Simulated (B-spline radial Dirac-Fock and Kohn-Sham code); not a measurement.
## Md⁴⁸⁺: scattering cross sections and density moments

System: mendelevium as Md⁴⁸⁺, [Kr] 4d10 4f7.

Level of theory: configuration-average Dirac-Fock orbitals; an atomic code on a B-spline grid.

```
Sum of ⟨r⟩                          : 9.678 bohr
Sum of ⟨r²⟩                         : 2.602 bohr²
Sum of ⟨1/r⟩                        : 859.32 per bohr
Langevin diamagnetic susceptibility : -2.06 × 10⁻⁶ cm³/mol
Lamb shielding (α²/3)Σ⟨1/r⟩         : 15250 ppm
```

Coherent scattering is the Thomson cross section weighted by f₀², without anomalous dispersion; incoherent scattering is Klein-Nishina weighted by S. The Lamb formula is the non-relativistic shielding expression. Electron correlation is left out. A dash stands where the photon energy is too low for the impulse approximation behind that column.

| hν (keV) | coherent (b) | incoherent (b) | incoherent per electron (b) |
| --- | --- | --- | --- |
| 1 | 1864 | – | – |
| 2 | 1851 | – | – |
| 5 | 1764 | – | – |
| 10 | 1505 | – | – |
| 20 | 941.4 | 6.666 | 0.126 |
| 30 | 601.1 | 10.06 | 0.190 |
| 50 | 314.2 | 14.43 | 0.272 |
| 200 | 34.35 | 18.13 | 0.342 |

Values without a named source are computed, but for edge energies of neutral atoms, which are taken from tables.
